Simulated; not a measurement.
Results of a calculation; reference values are marked as such.
Species: Pa I. Configuration: [Rn] 5f2.5 6d0.5 7s2 (fractional occupations, a model configuration).

Level of theory: Dirac Kohn-Sham, LDA (Slater exchange, Perdew-Wang correlation), spin-unpolarised, spherical densities, point nucleus; open shells fill j = l - 1/2 first (a radial shooting solver on a logarithmic mesh with Libxc functionals).

Energy parts (hartree):
part                       energy
total                 -27288.2473
kinetic                33281.4827
electron-nucleus      -70325.4561
Hartree                10211.0677
exchange-correlation    -455.3416

Orbitals (lengths in bohr, moments of r in powers of bohr):
| orbital | occ. | eigenvalue (hartree) | <r^2> |
|---|---|---|---|
| 1s1/2 | 2 | -4141.942 | 0.0002698 |
| 2s1/2 | 2 | -770.2850 | 0.003984 |
| 2p1/2 | 2 | -742.5253 | 0.002752 |
| 2p3/2 | 4 | -609.3508 | 0.003919 |
| 3s1/2 | 2 | -193.5912 | 0.02578 |
| 3p1/2 | 2 | -180.9848 | 0.02319 |
| 3p3/2 | 4 | -150.3939 | 0.02934 |
| 3d3/2 | 4 | -130.3420 | 0.02204 |
| 3d5/2 | 6 | -124.0982 | 0.02368 |
| 4s1/2 | 2 | -48.84560 | 0.1200 |
| 4p1/2 | 2 | -43.19351 | 0.1199 |
| 4p3/2 | 4 | -35.25427 | 0.1479 |
| 4d3/2 | 4 | -26.22518 | 0.1478 |
| 4d5/2 | 6 | -24.76126 | 0.1568 |
| 4f5/2 | 6 | -12.89332 | 0.1519 |
| 4f7/2 | 8 | -12.51594 | 0.1564 |
| 5s1/2 | 2 | -10.69554 | 0.5208 |
| 5p1/2 | 2 | -8.52040 | 0.5685 |
| 5p3/2 | 4 | -6.66242 | 0.7036 |
| 5d3/2 | 4 | -3.48962 | 0.9067 |
| 5d5/2 | 6 | -3.21696 | 0.9667 |
| 5f5/2 | 2.5 | -0.04971 | 3.876 |
| 5f7/2 | 0 | -0.02610 | 4.553 |
| 6s1/2 | 2 | -1.62486 | 2.579 |
| 6p1/2 | 2 | -1.00896 | 3.291 |
| 6p3/2 | 4 | -0.71387 | 4.337 |
| 6d3/2 | 0.5 | -0.08647 | 13.63 |
| 6d5/2 | 0 | -0.07131 | 15.67 |
| 7s1/2 | 2 | -0.15050 | 19.91 |

The highest occupied level is 5f5/2 at -1.353 eV. The configuration is held as typed, so some empty levels lie below it. Summed over all electrons, <r^2> = 105.1 bohr^2, which gives a Langevin (diamagnetic) susceptibility term of -83.2 x 10^-6 cm^3/mol.

Timing: the calculation behind this needed 0.23 s of wall time on one thread (processor not recorded).
